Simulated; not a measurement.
Reaction (atomization): `[OH][AlH][Zn][F]` → Al• + F• + 2 H• + O• + Zn (atom)

Gas-phase electronic energies from the program, PBE0-D4/def2-TZVP geometries. CBS: MP2 limit from def2 TZ/QZ plus the TZ coupled-cluster correction, frozen cores. This one scheme is used for every species, atoms too. Functionals use def2-TZVPP. Open shells (•) are unrestricted, without spin–orbit coupling. Spin–orbit coupling would lower the free atoms: a little for Al, F, O. Scalar relativity is left out up to krypton. Each species was taken in one conformer, which may not be the lowest.

```csv
level,ΔE (eV)
r2SCAN0,17.60
SCS-MP2/def2-TZVPP,17.89
```

Q: What does CCSD(T)/CBS give? (Best estimate.)

A: Computed: +18.18 eV. The listed levels differ from it by -0.58, -0.29 eV.

Largest T1 diagnostic among the species: 0.018.

The D4 term adds +0.14 eV with B3LYP and +0.08 eV with PBE0; it sums over pairs of atoms, weighted by their polarisabilities, and B3LYP, whose exchange is more repulsive, gets the larger term. From r2SCAN to r2SCAN0 (25 % exact exchange), in def2-TZVPP and without D4, ΔE moves by −0.59 eV: exact exchange takes away binding that semilocal exchange gives to molecules.

B3LYP here is the variant with VWN-RPA as its local correlation; programs differ in this.

For atomizations the MP2-based limit and the directly extrapolated one differ by several kJ/mol either way, and by 10 to 25 for some Ge, Se and Sn compounds, so smaller differences from it don't rank the levels.

Wall times of runs on species here (6 atoms): PBE0-D4/def2-TZVPP single point, 3.8 s; PBE0-D4/def2-TZVP relaxation, 54 s; PBE0-D4/def2-TZVP vibrational analysis, 97 s. They ran on 2 threads of Arm Neoverse V1. The hosts were shared, so the times are rough. The program was a development build.
